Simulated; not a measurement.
`CB(F)BCl` + `C[SeH]` → `C[Se]B(C)F` + `BCl`  (cleavage of the B–B bond)

Isolated molecules relaxed with PBE0-D4/def2-TZVP; ΔE leaves out vibrations. CCSD(T)/CBS adds triple-zeta CCSD(T) − MP2 to the extrapolated MP2 energy (def2 sets, frozen cores). This one scheme is used for every species. DFT in def2-TZVPP. B3LYP here is the variant with VWN-RPA as its local correlation; programs differ in this. HSE06 is defined as in plane-wave codes. For Se outer-core shells are correlated without core-valence functions, which leaves a few kJ/mol of doubt a bond. Scalar relativity is left out up to krypton. Each species was taken in one conformer, which may not be the lowest.

```tsv
level	ΔE (kJ/mol)	difference from CCSD(T)/CBS
PBE-D4	-93.2	5.3
r2SCAN-D4	-98.6	-0.1
B97M-V	-93.0	5.5
PBE0-D4	-93.9	4.6
B3LYP-D4	-93.2	5.3
r2SCAN0-D4	-98.4	0.1
HSE06-D4	-94.0	4.5
BHLYP-D4	-94.4	4.1
CAM-B3LYP-D4	-91.0	7.5
ωB97X-V	-91.7	6.8
ωB97M-V	-95.5	3.0
B2PLYP	-95.5	3.0
PBE-QIDH	-99.1	-0.6
PBE	-90.2	8.3
revPBE	-87.3	11.2
BLYP	-86.5	12.0
r2SCAN	-97.9	0.6
PBE0	-91.4	7.1
B3LYP	-88.3	10.2
r2SCANh	-97.8	0.7
r2SCAN0	-97.6	0.9
BHLYP	-90.1	8.4
CAM-B3LYP	-88.4	10.1
LC-ωPBE	-88.2	10.3
RPA@PBE/def2-TZVPP	-96.5	2.0
HF/def2-SVP	-89.3	9.2
MP2/def2-SVP	-105.8	-7.3
CCSD/def2-SVP	-93.9	4.6
CCSD(T)/def2-SVP	-96.7	1.8
HF/def2-TZVPP	-87.9	10.6
MP2/def2-TZVPP	-108.0	-9.5
SCS-MP2/def2-TZVPP	-102.0	-3.5
CCSD/def2-TZVPP	-95.3	3.2
CCSD(T)/def2-TZVPP	-98.3	0.2
HF/def2-QZVPP	-87.2	11.3
MP2/def2-QZVPP	-107.9	-9.4
SCS-MP2/def2-QZVPP	-101.6	-3.1
HF/CBS(def2)	-87.1	11.4
MP2/CBS(def2)	-108.3	-9.8
CCSD/CBS(def2)	-95.5	3.0
CCSD(T)/CBS	-98.5	0
```

**Question.** What do rigid-rotor, harmonic-oscillator terms from PBE0-D4/def2-TZVP frequencies (298.15 K, 1 bar) make of the CCSD(T)/CBS value? (Estimate.)

**Answer.** The calculation gave: ΔZPE = +3.8 kJ/mol, ΔH = -94.8 kJ/mol, ΔS = -15 J/(mol·K), ΔG = -90.3 kJ/mol. Modes under 50 cm⁻¹ make the entropy rough.

Largest T1 diagnostic among the species: 0.013.

The D4 term adds −4.9 kJ/mol with B3LYP and −2.5 kJ/mol with PBE0; it sums over pairs of atoms, weighted by their polarisabilities, and B3LYP, whose exchange is more repulsive, gets the larger term. From BLYP to BHLYP (50 % exact exchange), in def2-TZVPP and without D4, ΔE moves by −3.6 kJ/mol.

CCSD(T)/CBS has its own doubt, a few kJ/mol and more with outer-core shells, so smaller differences from it don't rank the levels.

Wall-clock times of runs on species here (4 to 11 atoms): PBE-D4/def2-TZVPP single point (4 runs), 0.6 to 4.6 s each on 2 to 4 threads; HSE06-D4/def2-TZVPP single point (2 runs), 0.65 to 6.5 s each on 2 to 4 threads; B3LYP-D4/def2-TZVPP single point (4 runs), 0.7 to 9 s each on 2 to 4 threads; CCSD(T)/def2-QZVPP single point, 6.5 s on 2 threads; PBE0-D4/def2-TZVP relaxation (4 runs), 3.1 s to 5.4 min each on 2 to 4 threads; PBE0-D4/def2-TZVP vibrational analysis (4 runs), 3.1 s to 5.4 min each on 2 to 4 threads. The processor was Arm Neoverse V1 (where recorded). Some hosts were shared with other jobs. The program was a development build.
